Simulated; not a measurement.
## Strength of the C–H bond: C2H2Cl2Si → SiH(CC)Cl2 + H

Species: C2H2Cl2Si `C#C[SiH](Cl)Cl`, singlet; SiH(CC)Cl2, doublet; H atom, doublet. 

Shapes, held fixed at every level: PBE0-D4/def2-TZVP. Programs: an electronic-structure code. The zero-point and thermal change to 298 K, harmonic and unscaled (PBE0-D4/def2-TZVP), is -24.3 kJ/mol.

Problem. Estimate ΔH(298 K) of this reaction.

Solution. B2PLYP/def2-TZVPP gives ΔH(298 K) = +558.6 kJ/mol; the levels span +418.6 to +567.2. The median of the levels is +555.6. Hartree–Fock misses the correlation of the pair that is broken and comes out low. No measured value is set beside it here. Spin contamination: SiH(CC)Cl2 (⟨S²⟩ up to 1.18). Open shells run unrestricted. Core time is wall time times threads, on shared x86 and Arm servers, and rough.

```json
{"level": "HF/def2-SVP", "kind": "Hartree–Fock", "ΔH(298 K) (kJ/mol)": "+418.6", "core time (sum over the molecules)": "–"}
{"level": "HF/def2-TZVPP", "kind": "Hartree–Fock", "ΔH(298 K) (kJ/mol)": "+422.7", "core time (sum over the molecules)": "–"}
{"level": "r2SCAN-D4/def2-TZVPP", "kind": "meta-GGA", "ΔH(298 K) (kJ/mol)": "+539.0", "core time (sum over the molecules)": "59 s"}
{"level": "B3LYP-D4/def2-TZVPP", "kind": "global hybrid", "ΔH(298 K) (kJ/mol)": "+558.8", "core time (sum over the molecules)": "61 s"}
{"level": "BHLYP-D4/def2-TZVPP", "kind": "global hybrid", "ΔH(298 K) (kJ/mol)": "+555.6", "core time (sum over the molecules)": "55 s"}
{"level": "wB97M-V/def2-TZVPP", "kind": "range-separated hybrid", "ΔH(298 K) (kJ/mol)": "+567.2", "core time (sum over the molecules)": "3 min"}
{"level": "B2PLYP/def2-TZVPP", "kind": "double hybrid", "ΔH(298 K) (kJ/mol)": "+558.6", "core time (sum over the molecules)": "71 s"}
```

Run times: 23 timed runs behind this (inputs of 2 to 7 atoms) needed 0.41 s to 4.8 min of wall time each (median 9.5 s), on 2 to 4 threads of AMD EPYC 7R13 or Arm Neoverse V2 (where recorded). For example: BHLYP-D4/def2-TZVPP single point (3 runs, 5 to 7 atoms), 1.9 to 9.5 s each; PBE0-D4/def2-TZVP vibrational analysis (2 runs, 6 to 7 atoms), 79 s to 4.8 min each. Each time covers all that its run computed. Some hosts were shared, so the times are rough. The program was a development build.
